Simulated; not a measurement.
Values are calculated unless marked as measured or tabulated.
Ds, configuration [Rn] 5f14 6d8 7s2 (a chosen configuration; the ground configuration is not known). Level of theory: Dirac Kohn-Sham, PBE, spin-unpolarised, spherical densities, finite nucleus; open shells fill j = l - 1/2 first; Fermi nuclear charge, rms radius 6.05 fm (estimated from 0.836 A^(1/3) + 0.57 fm) (a radial shooting solver on a logarithmic mesh with Libxc functionals).

Radial electron density D(r) = 4 pi r^2 rho(r):

| r (bohr) | D(r) (e/bohr) |
|---|---|
| 0.001004 | 66.03 |
| 0.001371 | 89.35 |
| 0.001873 | 117.0 |
| 0.002559 | 146.8 |
| 0.003496 | 174.2 |
| 0.004776 | 192.5 |
| 0.006524 | 195.4 |
| 0.008913 | 182.6 |
| 0.01218 | 166.8 |
| 0.01664 | 169.9 |
| 0.02273 | 199.1 |
| 0.03105 | 222.0 |
| 0.04242 | 203.1 |
| 0.05795 | 184.1 |
| 0.07917 | 215.9 |
| 0.1082 | 210.7 |
| 0.1478 | 156.9 |
| 0.2019 | 172.2 |
| 0.2758 | 141.1 |
| 0.3767 | 74.77 |
| 0.5147 | 70.94 |
| 0.7031 | 51.78 |
| 0.9606 | 28.08 |
| 1.312 | 15.15 |
| 1.793 | 7.642 |
| 2.449 | 3.448 |
| 3.346 | 1.131 |
| 4.571 | 0.2173 |
| 6.245 | 0.02052 |
| 8.532 | 0.0007388 |

D(r) has 5 maxima, at r = 0.00588, 0.0318, 0.0914, 0.217, 0.498 bohr, and minima at 0.0138, 0.0557, 0.158, 0.428 bohr, inside which lie 2.23, 10.56, 30.23, 63.50 electrons.

Time and hardware: the calculation behind this took 0.22 s on one thread (processor not recorded).
